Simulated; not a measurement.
The gradient vanishes at this geometry of [BH3]+.

```xyz
4

B     -0.2743     0.0000     0.0000
H      1.1891     0.0000     0.0000
H     -0.4574     1.1882     0.0000
H     -0.4574    -1.1882     0.0000
```
Charge +1, spin multiplicity 2.

### Question
Is this stationary point a minimum or a saddle point for frozen-core CCSD(T)/cc-pVDZ, unrestricted as run? Give the evidence from the Hessian.

### Answer
First-order saddle, 452i cm⁻¹. Modes (cm⁻¹): 452i, 950, 950, 1215, 2577, 2802. The lowest imaginary mode moves mainly H2, H3, H4. Stepping along it and relaxing lowers the energy by 3.36 kcal/mol: it rearranges (formed B1–H2), and the centre is planar with angles of 69°, 145° and 145° (that point against this one: B–H 1.19/1.29 against 1.20/1.46 Å; sorted bond angles differing by up to 46°), and the point group is then C2v (minimum). At the final point <S²> of the reference = 0.76.
